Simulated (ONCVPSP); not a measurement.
Pseudopotential generation for Cs (Z = 55): ONCV, PBEsol, scalar-relativistic.

* Element: Cs
* Generator: ONCVPSP 4.0.1
* Type: optimised norm-conserving Vanderbilt (ONCV)
* Functional: PBEsol
* Relativity: scalar-relativistic
* Frozen core: [Kr] 4d10
* Valence charge: 9
* Reference configuration: 5s2 5p6 5d1
* Partial waves: 5s: rc 2.55 bohr, ncon 4, nbas 9, qcut 5.9 1/bohr, 1 projector; 5p: rc 2.70 bohr, ncon 3, nbas 8, qcut 4.7 1/bohr, 2 projectors, debl 1.1 Ha; 5d: rc 4.00 bohr, ncon 4, nbas 8, qcut 2.9 1/bohr, 2 projectors, debl 3 Ha
* Local potential: polynomial inside 1.90 bohr (lpopt 5, dvloc0 2 Ha)
* Core correction: none

All-electron outer shells of the reference configuration (PBEsol, scalar-relativistic, ld1.x):

| shell | level (eV) | outermost node (bohr) | outermost maximum (bohr) |
| --- | --- | --- | --- |
| 5s | -26.98 | 0.82 | 1.54 |
| 5p | -13.76 | 0.89 | 1.79 |
| 5d | -0.57 | 1.06 | 3.30 |

What the tests gave:

| Quantity | Value |
| --- | --- |
| Cutoffs needed | 9.7 Ha and 12 Ha (the cutoffs (Ha) at which the residual kinetic energy of the hardest occupied pseudo-wave falls to 1 and 0.1 mHa per electron) |
| Ghost test | no bound ghost flagged; GHOST(+) flagged for d at 81.3 eV |
| Configuration tests | 1 of 4 tests not solved or not reliable |

Generation and tests took about 6.5 s on one core of a shared server CPU.
